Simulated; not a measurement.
Species: Sm II. Configuration: [Xe] 4f6 6p1 (not the ground configuration). Method: scalar-relativistic Kohn-Sham, LDA (Slater exchange, Perdew-Wang correlation), spin-polarised, spherical densities, finite nucleus; open shells are filled with parallel spins first (spin-orbit coupling, left out, can overturn this in heavy ions); Fermi nuclear charge, rms radius 5.0819 fm; computed with a radial shooting solver on a logarithmic mesh with Libxc functionals.

X-ray form factor f0, the Fourier transform of the density (f0(0) = 61):

| sin(theta)/lambda (1/angstrom) | f0 (electrons) |
|---|---|
| 0.05 | 59.873 |
| 0.1 | 57.289 |
| 0.15 | 54.180 |
| 0.2 | 50.814 |
| 0.25 | 47.389 |
| 0.3 | 44.127 |
| 0.4 | 38.492 |
| 0.5 | 33.965 |
| 0.6 | 30.206 |
| 0.8 | 24.294 |
| 1 | 20.206 |
| 1.25 | 16.970 |
| 1.5 | 14.744 |
| 2 | 11.018 |

The run behind this took 0.32 s of wall time on one thread (processor not recorded).
